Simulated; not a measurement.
Reaction (substitution at a C–C bond): `C[CH]1[CH2][GeH2]1` + `[SiH3]N[AsH2]` → `C[AsH]N[SiH3]` + `[CH2]1[CH2][GeH2]1`

Program: an electronic-structure code. Geometries: PBE0-D4/def2-TZVP. ΔE: electronic, gas phase. CCSD(T)/CBS is the MP2 limit (def2-TZVPP, def2-QZVPP) plus CCSD(T) − MP2 in def2-TZVPP, frozen cores. Functionals use def2-TZVPP. B3LYP here is the variant with VWN-RPA as its local correlation; programs differ in this. For As, Ge outer-core shells are correlated without core-valence functions, which leaves a few kJ/mol of doubt a bond. Scalar relativity is left out up to krypton. Each species was taken in one conformer, which may not be the lowest.

`C[CH]1[CH2][GeH2]1`:

```xyz
12

C    -0.720    1.366    0.214
C     0.375    0.421   -0.201
C     0.763   -0.696    0.759
Ge   -0.024   -1.357   -0.895
H    -1.077    1.964   -0.628
H    -1.580    0.827    0.622
H    -0.369    2.053    0.992
H     1.221    0.906   -0.682
H     0.164   -0.782    1.661
H     1.820   -0.867    0.930
H    -1.467   -1.842   -0.840
H     0.894   -1.993   -1.931
```

`[SiH3]N[AsH2]`:

Cartesian coordinates in Å:
```
Si -0.274 0.467 -1.056
N 0.442 -0.771 -0.101
As 0.480 -0.825 1.743
H -1.744 0.588 -0.836
H -0.026 0.154 -2.489
H 0.333 1.778 -0.705
H 0.669 -1.657 -0.519
H 1.058 0.574 1.952
H -0.939 -0.309 2.011
```

`C[AsH]N[SiH3]`:

```xyz
12

C    -1.236    1.472    0.534
As    0.537    1.476   -0.305
N     0.492   -0.206   -1.087
Si    0.680   -1.685   -0.226
H    -1.287    2.292    1.253
H    -1.984    1.635   -0.243
H    -1.436    0.529    1.041
H     1.277    1.069    0.974
H     0.794   -0.177   -2.048
H     0.432   -2.820   -1.157
H     2.035   -1.863    0.375
H    -0.302   -1.720    0.888
```

`[CH2]1[CH2][GeH2]1`:

```xyz
9

C     0.120   -0.946   -0.237
C     0.043   -0.033    0.981
Ge   -0.154    0.920   -0.700
H     1.086   -1.386   -0.462
H    -0.706   -1.631   -0.391
H    -0.833   -0.128    1.613
H     0.959    0.118    1.542
H     1.031    1.720   -1.224
H    -1.547    1.366   -1.122
```

| level | ΔE (kcal/mol) | difference from CCSD(T)/CBS |
| --- | --- | --- |
| PBE-D4 | -4.9 | 0.0 |
| B3LYP-D4 | -4.9 | 0.0 |
| ωB97M-V | -5.0 | -0.1 |
| B2PLYP | -5.1 | -0.2 |
| PBE | -4.7 | 0.2 |
| PBE0 | -4.7 | 0.2 |
| B3LYP | -4.7 | 0.2 |
| MP2/def2-TZVPP | -5.6 | -0.7 |
| SCS-MP2/def2-QZVPP | -5.1 | -0.2 |
| HF/CBS(def2) | -4.4 | 0.5 |
| CCSD(T)/CBS | -4.9 | 0 |

Largest T1 diagnostic among the species: 0.011.

In def2-TZVPP, CCSD(T) changes the Hartree–Fock value by −0.9 kcal/mol (the triples alone add −0.2 kcal/mol) and MP2 changes it by −1.2 kcal/mol.

CCSD(T)/CBS has its own doubt, a few kJ/mol and more with outer-core shells, so smaller differences from it don't rank the levels.

Wall-clock times of runs on species here (9 to 12 atoms): PBE-D4/def2-TZVPP single point (4 runs), 2.9 to 3.3 s each; B3LYP-D4/def2-TZVPP single point (4 runs), 4.9 to 6.5 s each; B97M-V/def2-TZVPP single point (3 runs), 8.5 to 12 s each; PBE0-D4/def2-TZVP relaxation (4 runs), 20 to 38 s each; MP2/def2-QZVPP single point (4 runs), 24 to 32 s each; PBE0-D4/def2-TZVP vibrational analysis (3 runs), 2.1 to 3.5 min each. They ran on 2 to 4 threads of Arm Neoverse V1 or Intel Xeon Platinum 8259CL. The hosts were shared, so the times are rough. The program was a development build.
